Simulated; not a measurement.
C48H46, a nanocrystal cut from hexagonal diamond, relaxed as a singlet with RKS PBE-D4/def2-SVP, starting from the GFN2-xTB geometry. Force threshold 0.03 eV/Å.

Single mean-field runs in def2-SVP are fitted with def2-universal-jkfit.

Start:

```xyz
94

C     0.842   -2.388   -2.601
C     1.125   -3.704   -1.884
C     1.853   -1.292   -2.203
C     2.885   -1.812   -1.196
C     3.578    0.602   -1.502
C     3.894   -0.711   -0.795
C     1.103   -3.438   -0.383
C     2.114   -2.342    0.017
C     3.838   -0.442    0.705
C    -0.922   -0.635   -2.960
C    -0.565   -1.925   -2.230
C     0.086    0.461   -2.564
C     1.125   -0.092   -1.576
C     1.824    2.345   -1.855
C     2.142    1.013   -1.173
C    -0.634   -1.683   -0.721
C    -0.301   -2.985    0.010
C     0.378   -0.587   -0.322
C     1.392   -1.162    0.686
C     2.044    1.229    0.341
C     2.409   -0.057    1.090
C    -0.395   -2.751    1.514
C     0.614   -1.657    1.915
C     2.347    0.244    2.588
C    -2.347   -0.243   -2.589
C    -0.613    1.657   -1.915
C     0.396    2.751   -1.514
C    -2.408    0.057   -1.090
C    -2.044   -1.229   -0.340
C    -1.391    1.162   -0.686
C    -0.377    0.587    0.323
C     0.301    2.985   -0.010
C     0.634    1.683    0.721
C    -2.141   -1.014    1.174
C    -1.823   -2.345    1.856
C    -1.125    0.092    1.576
C    -0.086   -0.461    2.563
C     0.564    1.926    2.230
C     0.922    0.636    2.959
C    -3.838    0.441   -0.706
C    -2.114    2.342   -0.018
C    -1.103    3.438    0.383
C    -3.894    0.710    0.794
C    -3.578   -0.603    1.503
C    -2.884    1.811    1.196
C    -1.853    1.292    2.203
C    -1.127    3.705    1.884
C    -0.842    2.389    2.600
H     0.884   -2.552   -3.684
H     2.083   -4.124   -2.195
H     0.354   -4.436   -2.140
H     2.368   -0.962   -3.110
H     3.446   -2.632   -1.651
H     3.723    0.518   -2.579
H     4.261    1.379   -1.148
H     4.907   -1.029   -1.064
H     1.336   -4.366    0.151
H     2.819   -2.778    0.730
H     4.176   -1.306    1.278
H     4.509    0.385    0.952
H    -0.869   -0.814   -4.040
H    -1.286   -2.706   -2.503
H     0.601    0.794   -3.469
H     1.966    2.274   -2.934
H     2.515    3.109   -1.490
H    -1.024   -3.757   -0.281
H     2.753    2.016    0.628
H    -0.153   -3.685    2.033
H     1.319   -2.090    2.630
H     2.685   -0.612    3.174
H     3.022    1.074    2.814
H    -3.022   -1.072   -2.816
H    -2.685    0.614   -3.173
H    -1.319    2.090   -2.630
H     0.155    3.686   -2.033
H    -2.753   -2.016   -0.629
H     1.023    3.757    0.282
H    -2.515   -3.108    1.490
H    -1.965   -2.275    2.935
H    -0.600   -0.793    3.469
H     1.284    2.708    2.502
H     0.870    0.814    4.039
H    -4.508   -0.387   -0.952
H    -4.177    1.306   -1.278
H    -2.820    2.778   -0.730
H    -1.337    4.366   -0.151
H    -4.908    1.027    1.064
H    -4.260   -1.380    1.149
H    -3.722   -0.519    2.580
H    -3.447    2.631    1.650
H    -2.368    0.962    3.110
H    -0.357    4.437    2.139
H    -2.084    4.123    2.195
H    -0.885    2.552    3.683
```

| step | energy (eV) | largest force component (eV/Å) | SCF passes |
| --- | --- | --- | --- |
| 1 | -50436.0084 | 0.899 | 22 |
| 2 | -50436.4684 | 0.313 | 22 |
| 3 | -50436.5328 | 0.035 | 23 |
| 4 | -50436.5331 | 0.004 | 14 |

Force components are those of the run's own axes.

End:

```xyz
94

C     0.843   -2.419   -2.624
C     1.135   -3.740   -1.902
C     1.870   -1.306   -2.219
C     2.913   -1.823   -1.205
C     3.613    0.610   -1.515
C     3.936   -0.706   -0.797
C     1.105   -3.475   -0.392
C     2.133   -2.362    0.013
C     3.875   -0.443    0.712
C    -0.937   -0.650   -2.986
C    -0.570   -1.947   -2.257
C     0.084    0.464   -2.583
C     1.138   -0.092   -1.595
C     1.839    2.371   -1.868
C     2.177    1.040   -1.181
C    -0.655   -1.716   -0.734
C    -0.303   -3.020    0.012
C     0.383   -0.591   -0.325
C     1.408   -1.176    0.696
C     2.067    1.246    0.346
C     2.446   -0.043    1.109
C    -0.407   -2.781    1.521
C     0.615   -1.670    1.930
C     2.366    0.252    2.613
C    -2.366   -0.252   -2.613
C    -0.615    1.670   -1.930
C     0.407    2.781   -1.521
C    -2.446    0.043   -1.109
C    -2.067   -1.246   -0.346
C    -1.408    1.176   -0.696
C    -0.383    0.591    0.325
C     0.303    3.020   -0.012
C     0.655    1.716    0.734
C    -2.177   -1.040    1.181
C    -1.839   -2.371    1.868
C    -1.138    0.092    1.595
C    -0.084   -0.464    2.583
C     0.570    1.947    2.257
C     0.938    0.650    2.986
C    -3.875    0.443   -0.712
C    -2.133    2.362   -0.013
C    -1.105    3.475    0.392
C    -3.936    0.706    0.797
C    -3.613   -0.610    1.515
C    -2.913    1.823    1.205
C    -1.870    1.306    2.219
C    -1.135    3.740    1.902
C    -0.843    2.419    2.624
H     0.887   -2.575   -3.723
H     2.108   -4.166   -2.218
H     0.363   -4.494   -2.168
H     2.387   -0.964   -3.137
H     3.480   -2.655   -1.665
H     3.745    0.518   -2.612
H     4.316    1.404   -1.184
H     4.959   -1.035   -1.073
H     1.344   -4.410    0.157
H     2.844   -2.798    0.742
H     4.205   -1.328    1.293
H     4.572    0.380    0.981
H    -0.874   -0.829   -4.080
H    -1.303   -2.740   -2.532
H     0.611    0.800   -3.498
H     1.984    2.291   -2.965
H     2.550    3.150   -1.519
H    -1.038   -3.802   -0.285
H     2.789    2.044    0.638
H    -0.152   -3.726    2.047
H     1.335   -2.107    2.651
H     2.710   -0.625    3.200
H     3.066    1.081    2.858
H    -3.066   -1.081   -2.858
H    -2.710    0.625   -3.200
H    -1.335    2.107   -2.651
H     0.152    3.726   -2.047
H    -2.789   -2.044   -0.638
H     1.038    3.802    0.285
H    -2.550   -3.150    1.519
H    -1.984   -2.290    2.965
H    -0.611   -0.800    3.498
H     1.303    2.740    2.532
H     0.874    0.829    4.080
H    -4.572   -0.380   -0.981
H    -4.205    1.328   -1.293
H    -2.844    2.798   -0.742
H    -1.344    4.410   -0.157
H    -4.959    1.035    1.073
H    -4.316   -1.404    1.184
H    -3.745   -0.518    2.612
H    -3.480    2.655    1.665
H    -2.387    0.964    3.137
H    -0.363    4.494    2.168
H    -2.108    4.166    2.218
H    -0.887    2.575    3.723
```

By distances, no bond broke or formed. The bond that changes most is C31–C33, from 1.54 to 1.58 Å (atoms count from 1).

No frequencies were taken in this run, so the end may be a saddle point.

Run time 28 s (11 threads of AMD EPYC 7R13 on a shared host and a whole NVIDIA H100 80GB HBM3), peak host memory 1.4 GiB.
